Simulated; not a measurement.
A structure relaxed at PBE-D4/def2-SVP, charge 0, singlet:

Cartesian coordinates in Å:
```
C -0.620 2.203 1.107
C -0.424 1.128 2.041
C -1.707 0.621 2.399
C -2.706 1.360 1.689
C -2.037 2.357 0.898
C 1.500 -1.976 0.329
C 2.796 -2.391 0.003
C 3.540 -1.880 -1.075
C 3.048 -0.879 -1.929
C 1.787 -0.286 -1.796
C -1.006 1.213 -1.675
C -3.008 -0.036 -1.101
I -2.086 -2.378 0.625
Mo -1.427 0.350 0.023
O -0.771 1.767 -2.682
O -3.962 -0.174 -1.755
P 0.643 -0.755 -0.571
H 0.170 2.829 0.673
H 0.540 0.764 2.417
H -1.896 -0.230 3.063
H -3.789 1.208 1.764
H -2.521 3.124 0.281
H 0.960 -2.442 1.166
H 3.256 -3.173 0.629
H 4.549 -2.281 -1.258
H 3.693 -0.535 -2.755
H 1.479 0.494 -2.509
```

Task: Give its formula, name or SMILES.

Result: cis-MoCpI(phosphinine)(CO)2 (C₁₂H₁₀IMoO₂P).

Task: Summarise the bond lengths by kind (pairs closer than 1.2 times the sum of covalent radii, bridged metal pairs left out).

Result: 9 × C–C 1.40 to 1.44 Å; 7 × C–Mo 1.95 to 2.41 Å; 2 × C–P 1.74 Å; 2 × C–O 1.17 Å; 1 × I–Mo 2.87 Å; 1 × Mo–P 2.42 Å; 10 × C–H 1.10 Å. The metal has 9 neighbours: C 2.29 Å, C 2.38 Å, C 2.41 Å, C 2.33 Å, C 2.27 Å, C 1.95 Å, C 1.98 Å, I 2.87 Å, P 2.42 Å.

In the def2 sets I, Mo take a core potential; there is no spin–orbit coupling. The restricted singlet is unstable towards broken spin symmetry in Hartree–Fock (as tested in another run); at PBE-D4/def2-SVP this wasn't settled.

The PBE-D4/def2-SVP relaxation behind this (27 atoms in its input) took 1.8 min on one NVIDIA H100 GPU, with 2 threads of AMD EPYC 7R13. The command was `dft run in.yaml --threads 2 --pin off --events-out ev --progress --plain --max-ram 22528MiB --backend cuda --devices 0, --max-vram 18GiB`. The host and GPU were shared, so the time is rough. The program was a development build.
